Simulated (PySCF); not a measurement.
Atom-mapped SMILES (the numbers label the heavy atoms): `[CH3:1][S:2](=[O:3])(=[O:4])[c:5]1[cH:6][cH:7][cH:8][s:9]1`; H(Xn) means a hydrogen on atom n.

Geometry: PBE0-D3(BJ)/def2-SVP; GIAO absolute shieldings from PySCF, gas phase, non-relativistic, averaged over equivalent atoms.

At PBE0/pcSseg-1 (197 basis functions, 30 s wall time on 1 thread of an Arm Neoverse V2, shared host):
```json
{"atoms": "C5", "σ (ppm)": "31.2"}
{"atoms": "C8", "σ (ppm)": "42.7"}
{"atoms": "C6", "σ (ppm)": "46.0"}
{"atoms": "C7", "σ (ppm)": "52.5"}
{"atoms": "C1", "σ (ppm)": "133.6"}
{"atoms": "S2", "σ (ppm)": "211.4"}
{"atoms": "S9", "σ (ppm)": "262.8"}
{"atoms": "O3/O4", "σ (ppm)": "107.0"}
{"atoms": "H(C6)", "σ (ppm)": "23.57"}
{"atoms": "H(C8)", "σ (ppm)": "23.78"}
{"atoms": "H(C7)", "σ (ppm)": "24.10"}
{"atoms": "H(C1)", "σ (ppm)": "28.49"}
```

**Question.** What do these become at CAM-B3LYP/pcSseg-1?

**Answer.** 
```tsv
atoms	σ at CAM-B3LYP/pcSseg-1	change
C5	23.7	-7.5
C8	35.3	-7.4
C6	40.0	-6.0
C7	48.0	-4.5
C1	130.2	-3.4
S2	193.3	-18.1
S9	242.7	-20.1
O3/O4	111.1	+4.1
H(C6)	23.64	+0.07
H(C8)	23.85	+0.07
H(C7)	24.24	+0.14
H(C1)	28.58	+0.09
```

The largest change is at S9 (aromatic ring sulfur). Cost: 197 basis functions, 40 s wall time on 1 thread of an Arm Neoverse V2, shared host. The order of the carbon signals is the same at both levels.
